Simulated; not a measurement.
**Redistribution: SiH3Br + SiH(CH3)2Br → SiH3(CH3) + SiH(CH3)Br2**

Species: SiH3Br `[SiH3]Br`, singlet; SiH(CH3)2Br, singlet; SiH3(CH3) (methylsilane), singlet; SiH(CH3)Br2, singlet. The partners trade Br for CH3; both sit on Si, so the bond types are kept.

Shapes, held fixed at every level: PBE0-D4/def2-TZVP. Programs: an electronic-structure code. The zero-point and thermal change to 298 K, harmonic and unscaled (PBE0-D4/def2-TZVP), is -0.1 kJ/mol.

```
                level                    kind  ΔH(298 K) (kJ/mol)  less CCSD(T)/def2-TZVPP core time (sum over the molecules)
          HF/def2-SVP            Hartree–Fock                +5.3                     +4.2                                  –
        HF/def2-TZVPP            Hartree–Fock                +6.4                     +5.3                                  –
     SPW92/def2-TZVPP                     LDA                -2.8                     -3.9                               18 s
    PBE-D4/def2-TZVPP                     GGA                -2.4                     -3.5                               30 s
r2SCAN0-D4/def2-TZVPP           global hybrid                +0.8                     -0.3                               72 s
   wB97X-V/def2-TZVPP  range-separated hybrid                +1.5                     +0.4                            1.7 min
   CCSD(T)/def2-TZVPP   coupled cluster or CI                +1.1                      0.0                             28 min
```

The highest level, CCSD(T)/def2-TZVPP, gives ΔH(298 K) = +1.1 kJ/mol; the levels span -2.8 to +6.4. That is about zero within the method's error. They disagree on the sign: 5 of 7 are positive. The column of differences is taken from that level and isn't an error. No measured value is set beside it here. Relativity is left out for Br. Outer-core shells of Br are correlated, in sets that cover them unevenly. Core time is wall time times threads, on shared x86 and Arm servers, and rough.

Time and hardware: 28 timed runs behind this (inputs of 5 to 11 atoms) took 0.35 s to 5.3 min of wall time each (median 3.8 s), on 4 threads of various Arm Neoverse and Intel Xeon processors (where recorded). Among them: PBE-D4/def2-TZVPP single point (4 runs), 0.75 to 4.1 s each; r2SCAN0-D4/def2-TZVPP single point (4 runs), 1.2 to 12 s each; wB97X-V/def2-TZVPP single point (4 runs), 2.1 to 16 s each; PBE0-D4/def2-TZVP vibrational analysis (4 runs), 18 s to 4.1 min each. This isn't a like-for-like benchmark. Some hosts were shared with other jobs. The program was a development build.
